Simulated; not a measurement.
Consider the hydrogen abstraction from a C–H bond: `[CH3][GeH]([CH3])[CH3]` + `[CH3]`• → `[CH2][GeH]([CH3])[CH3]`• + CH₄.

Gas-phase electronic energies from the program, PBE0-D4/def2-TZVP geometries. CCSD(T)/CBS adds triple-zeta CCSD(T) − MP2 to the extrapolated MP2 energy (def2 sets, frozen cores). This one scheme is used for every species. Functionals use def2-TZVPP. B3LYP here is the variant with VWN-RPA as its local correlation; programs differ in this. HSE06 is defined as in plane-wave codes. Open shells (•) are unrestricted, without spin–orbit coupling. For Ge outer-core shells are correlated without core-valence functions, which leaves a few kJ/mol of doubt a bond. Scalar relativity is left out up to krypton.

| level | ΔE (kJ/mol) | difference from CCSD(T)/CBS |
| --- | --- | --- |
| PBE-D4 | -15.5 | -3.8 |
| revPBE-D4 | -14.7 | -3.0 |
| BLYP-D4 | -16.0 | -4.3 |
| r2SCAN-D4 | -13.7 | -2.0 |
| PBE0-D4 | -13.7 | -2.0 |
| B3LYP-D4 | -14.8 | -3.1 |
| r2SCANh-D4 | -13.3 | -1.6 |
| r2SCAN0-D4 | -12.7 | -1.0 |
| HSE06-D4 | -13.9 | -2.2 |
| BHLYP-D4 | -13.8 | -2.1 |
| CAM-B3LYP-D4 | -14.2 | -2.5 |
| ωB97X-V | -14.3 | -2.6 |
| ωB97M-V | -12.6 | -0.9 |
| B2PLYP | -13.2 | -1.5 |
| PBE-QIDH | -11.6 | 0.1 |
| PBE | -16.2 | -4.5 |
| revPBE | -16.2 | -4.5 |
| BLYP | -17.3 | -5.6 |
| r2SCAN | -14.0 | -2.3 |
| PBE0 | -14.4 | -2.7 |
| B3LYP | -15.8 | -4.1 |
| r2SCANh | -13.5 | -1.8 |
| r2SCAN0 | -13.0 | -1.3 |
| CAM-B3LYP | -14.8 | -3.1 |
| RPA@PBE/def2-TZVPP | -11.2 | 0.5 |
| HF/def2-SVP | -14.1 | -2.4 |
| MP2/def2-SVP | -9.5 | 2.2 |
| CCSD/def2-SVP | -13.4 | -1.7 |
| CCSD(T)/def2-SVP | -13.0 | -1.3 |
| HF/def2-TZVPP | -13.4 | -1.7 |
| MP2/def2-TZVPP | -7.8 | 3.9 |
| SCS-MP2/def2-TZVPP | -9.9 | 1.8 |
| CCSD/def2-TZVPP | -12.1 | -0.4 |
| CCSD(T)/def2-TZVPP | -11.7 | 0.0 |
| HF/def2-QZVPP | -13.4 | -1.7 |
| MP2/def2-QZVPP | -7.8 | 3.9 |
| SCS-MP2/def2-QZVPP | -9.9 | 1.8 |
| HF/CBS(def2) | -13.4 | -1.7 |
| MP2/CBS(def2) | -7.7 | 4.0 |
| CCSD/CBS(def2) | -12.1 | -0.4 |
| CCSD(T)/CBS | -11.7 | 0 |

Largest T1 diagnostic among the species: 0.011.

Leaving LDA and LC-ωPBE aside and taking each functional with its dispersion term where it has one, the values, not all of them listed here, spread over 5.8 kJ/mol, from B97M-V to PBE-QIDH.

CCSD(T)/CBS has its own doubt, a few kJ/mol and more with outer-core shells, so smaller differences from it don't rank the levels.

Wall times of runs on species here (4 to 14 atoms): HSE06-D4/def2-TZVPP single point, 0.45 s on 2 threads; r2SCAN0-D4/def2-TZVPP single point (4 runs), 0.5 to 16 s each on 2 to 4 threads, plus one NVIDIA H100 GPU for one of the runs; CCSD(T)/def2-SVP single point (4 runs), 0.2 to 38 s each on 2 to 4 threads, plus one NVIDIA H100 GPU for one of the runs; PBE0-D4/def2-TZVP vibrational analysis (4 runs), 1.7 s to 2.5 min each on 2 to 4 threads, plus one NVIDIA H100 GPU for one of the runs. The processor was Intel Xeon Platinum 8488C (where recorded). Some hosts and some GPUs were shared with other jobs. The program was a development build.
